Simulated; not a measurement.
# Abstraction of H: C4H10 + GeH2(CH3) → C4H9 + GeH3(CH3)

Species: C4H10 `CC(C)C`, singlet; GeH2(CH3), doublet; C4H9 (tert-butyl radical) `C[C](C)C`, doublet; GeH3(CH3) (methyl germane), singlet. A radical takes H: the energy is the difference in strength between the C–H bond broken and the Ge–H bond made.

Shapes, held fixed at every level: PBE0-D4/def2-TZVP. Programs: an electronic-structure code. The zero-point and thermal change to 298 K, harmonic and unscaled (PBE0-D4/def2-TZVP), is -12.9 kJ/mol.

(1) Estimate ΔH(298 K) of this reaction.

Results:

(1) The highest level, CCSD(T)/def2-TZVPP, gives ΔH(298 K) = +44.0 kJ/mol; the levels span +20.9 to +44.0. The column of differences is taken from that level and isn't an error. No measured value is set beside it here. Open shells run unrestricted. Relativity is left out for Ge. Outer-core shells of Ge are correlated in most correlated rows, in sets that cover them unevenly. CCSD(T)/def2-TZVPP lies outside the range of all other levels here, so it shouldn't be taken on trust.

```tsv
level	kind	ΔH(298 K) (kJ/mol)	less CCSD(T)/def2-TZVPP
HF/def2-SVP	Hartree–Fock	+20.9	-23.1
HF/def2-TZVPP	Hartree–Fock	+24.2	-19.8
r2SCAN-D4/def2-TZVPP	meta-GGA	+28.3	-15.7
PBE0-D4/def2-TZVPP	global hybrid	+36.4	-7.6
wB97X-V/def2-TZVPP	range-separated hybrid	+36.0	-8.0
B2PLYP/def2-TZVPP	double hybrid	+38.8	-5.2
CCSD(T)/def2-TZVPP	coupled cluster or CI	+44.0	0.0
```

Run times: 28 timed runs behind this (inputs of 7 to 14 atoms) took 1.4 s to 11 min of wall time each (median 5.1 s), on 2 to 4 threads of Intel Xeon 6975P-C or Intel Xeon Platinum 8488C (where recorded). Some hosts were shared with other jobs. The program was a development build.
